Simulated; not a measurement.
Ds LXXVI, configuration [Ar] 3d10 4s2 4p5 (the NIST ground configuration). All-electron calculation, scalar-relativistic Kohn-Sham, PBE, spin-polarised, spherical densities, point nucleus; open shells are filled with parallel spins first (spin-orbit coupling, left out, can overturn this in heavy ions). Program: a radial shooting solver on a logarithmic mesh with Libxc functionals.

Normalised radial functions P(r) = r R(r), r in bohr:

r	3d down	4s up	4p up
0.000647	0.0001	0.4883	0.0141
0.0007295	0.0001	0.5175	0.0169
0.000816	0.0002	0.5454	0.0201
0.00092	0.0002	0.5758	0.0241
0.001037	0.0003	0.6065	0.0289
0.00117	0.0004	0.6371	0.0347
0.001308	0.0005	0.6652	0.0411
0.001475	0.0007	0.6944	0.0492
0.001663	0.0010	0.7218	0.0589
0.00186	0.0013	0.7453	0.0696
0.002097	0.0018	0.7672	0.0832
0.002365	0.0024	0.7848	0.0994
0.002645	0.0032	0.7960	0.1172
0.002982	0.0043	0.8014	0.1395
0.003362	0.0059	0.7981	0.1658
0.003791	0.0080	0.7845	0.1967
0.00424	0.0106	0.7608	0.2301
0.004781	0.0144	0.7217	0.2715
0.00539	0.0196	0.6666	0.3192
0.006029	0.0260	0.5989	0.3699
0.006798	0.0351	0.5075	0.4312
0.007665	0.0473	0.3954	0.4998
0.008573	0.0623	0.2717	0.5702
0.009666	0.0835	0.1192	0.6519
0.0109	0.1114	-0.0519	0.7386
0.01229	0.1481	-0.2378	0.8279
0.01374	0.1923	-0.4195	0.9106
0.0155	0.2529	-0.6147	0.9938
0.01747	0.3304	-0.7993	1.0650
0.01954	0.4212	-0.9497	1.1136
0.02204	0.5417	-1.0716	1.1375
0.02484	0.6899	-1.1353	1.1214
0.02779	0.8559	-1.1264	1.0605
0.03133	1.0655	-1.0289	0.9361
0.03533	1.3078	-0.8304	0.7428
0.03983	1.5802	-0.5298	0.4777
0.04455	1.8555	-0.1676	0.1696
0.05023	2.1622	0.2819	-0.2112
0.05664	2.4647	0.7508	-0.6175
0.06335	2.7241	1.1524	-0.9840
0.07142	2.9531	1.4770	-1.3136
0.08053	3.1050	1.6222	-1.5209
0.09007	3.1552	1.5448	-1.5544
0.1016	3.0942	1.2066	-1.3792
0.1145	2.9085	0.6195	-0.9720
0.1291	2.6075	-0.1503	-0.3582
0.1444	2.2451	-0.9337	0.3394
0.1628	1.8064	-1.7098	1.1181
0.1836	1.3605	-2.2862	1.8034
0.2053	0.9769	-2.5569	2.2527
0.2315	0.6321	-2.5298	2.4542
0.261	0.3725	-2.2188	2.3517
0.292	0.2068	-1.7662	2.0311
0.3292	0.0982	-1.2323	1.5500
0.3712	0.0408	-0.7581	1.0479
0.4185	0.0146	-0.4072	0.6226
0.4681	0.0048	-0.1994	0.3373
0.5278	0.0012	-0.0792	0.1506
0.595	0.0002	-0.0262	0.0567
0.6656	0.0000	-0.0078	0.0192
0.7504	0.0000	-0.0017	0.0049

3d down: eigenvalue -10913.7 eV, 0 radial nodes, <r> = 0.108 bohr, 90 % of the charge inside 0.166 bohr. 4s up: eigenvalue -7158.7 eV, 3 radial nodes at r = 0.0105, 0.0467, 0.126 bohr, <r> = 0.218 bohr, 90 % of the charge inside 0.309 bohr. 4p up: eigenvalue -6252.2 eV, 2 radial nodes at r = 0.0471, 0.137 bohr, <r> = 0.237 bohr, 90 % of the charge inside 0.338 bohr.

The calculation behind this needed 0.22 s of wall time on one thread (processor not recorded).
